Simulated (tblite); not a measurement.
Compound: C7H11NOS.
Geometry (GFN2-xTB, Å), atoms numbered from 1 in this order:
```
atom  x, y, z in Å
C1    -2.7182   -1.5026   -0.2225
N2    -2.1529   -0.3029    0.3527
C3    -0.8014   -0.0385    0.1792
C4     0.1902   -1.0494    0.0204
C5     1.4502   -0.5466   -0.0457
O6     2.5738   -1.2799   -0.1879
C7     3.7837   -0.5659   -0.2655
S8     1.4619    1.1854    0.0862
C9    -0.2760    1.2241    0.2136
C10   -0.9835    2.5269    0.3785
H11   -2.5968   -1.5597   -1.3125
H12   -2.2439   -2.3748    0.2255
H13   -3.7806   -1.5334    0.0130
H14   -2.7246    0.5180    0.2049
H15   -0.0110   -2.1014   -0.0374
H16    3.9493    0.0276    0.6400
H17    4.5708   -1.3102   -0.3673
H18    3.7902    0.1045   -1.1316
H19   -1.8149    2.6111   -0.3243
H20   -0.2946    3.3469    0.1908
H21   -1.3805    2.6375    1.3895
```

Calculated harmonic vibrations of the isolated species, GFN2-xTB (tblite), most abundant isotopes, no scaling. This tight-binding method is rough: wavenumbers can miss measured ones by several per cent, in bad cases by 10 to 20. One conformer, not necessarily the lowest.

Harmonic wavenumbers (cm⁻¹): 59.5, 68.2, 97.2, 130.3, 133.2, 173.1, 188.3, 212.2, 241.2, 284.0, 306.5, 388.8, 437.8, 467.1, 487.6, 549.7, 585.5, 652.9, 713.9, 733.0, 764.5, 897.9, 1018.8, 1035.8, 1055.0, 1090.6, 1116.2, 1125.2, 1138.4, 1160.5, 1177.5, 1187.9, 1224.9, 1370.8, 1403.5, 1405.1, 1409.0, 1434.0, 1458.8, 1473.4, 1480.6, 1483.5, 1487.8, 1494.7, 1545.7, 1614.4, 2888.8, 2927.4, 2945.5, 2963.2, 2980.6, 3015.2, 3025.0, 3034.2, 3043.8, 3159.6, 3413.1.

A = 1907, B = 815.0, C = 579.8 MHz; mass 157.056 u (most abundant isotopes); point group C1, symmetry number 1.

**Question.** Zero-point energy?

**Answer.** Half the sum of the wavenumbers: 36680 cm⁻¹ = 438.80 kJ/mol.

**Question.** Entropy at 298.15 K, 1 bar (ideal gas, RRHO, classical rotation)?

**Answer.** Translation 171.92, rotation 126.60, vibration 149.86: S = 448.4 J/(mol K).

**Question.** And Cp and H(298.15 K) − H(0)?

**Answer.** Cp = 183.38 J/(mol K), of which vibrations give 150.12 (their classical limit is 57 R = 473.9); H(298.15 K) − H(0) = 33.64 kJ/mol without the zero-point energy, 23.72 from vibrations.

**Question.** Which modes carry the vibrational entropy at 298.15 K?

**Answer.** 59.5 cm⁻¹: 18.72; 68.2 cm⁻¹: 17.59; 97.2 cm⁻¹: 14.68; 130.3 cm⁻¹: 12.31; 133.2 cm⁻¹: 12.13; 173.1 cm⁻¹: 10.05 J/(mol K); the other 51 give 64.37 together.

**Question.** How do the functions run with temperature in this model?

**Answer.** 
```tsv
T (K)	S (J/(mol K))	Cp (J/(mol K))	H − H(0) (kJ/mol)	G − H(0) (kJ/mol)	ln q(vib)
50	252.5	59.9	2.14	-10.49	0.47
100	304.7	92.7	5.99	-24.48	1.91
373.15	493.0	215.8	48.62	-135.36	10.83
500	563.2	264.9	79.20	-202.42	14.72
750	685.1	335.6	154.93	-358.89	21.96
1000	788.4	382.0	245.02	-543.42	28.62
```

q(vib) and H(0) count from the zero-point level.

**Question.** Blend soft modes into free rotors: weight 1/[1 + (100 cm⁻¹/ν̃)⁴] for the oscillator and the rest for a rotor with moment μB/(μ + B), μ = h/(8π²ν), B = 10⁻⁴⁴ kg m². What vibrational entropy results?

**Answer.** 140.39 J/(mol K) in place of 149.86, which changes −T·S at 298.15 K by +2.82 kJ/mol.

Hindered rotation and anharmonicity are outside this model. Other conformers, if any are populated, would add a mixing term that is left out. The structure is chiral; the term R ln 2 for an equal mix with its mirror image is left out.

Time and hardware: the GFN2-xTB harmonic vibrations run behind this (21 atoms in its input) took 1 s of wall time on one thread of Arm Neoverse V1, with a peak memory of 0.18 GiB. The host was shared with other jobs.
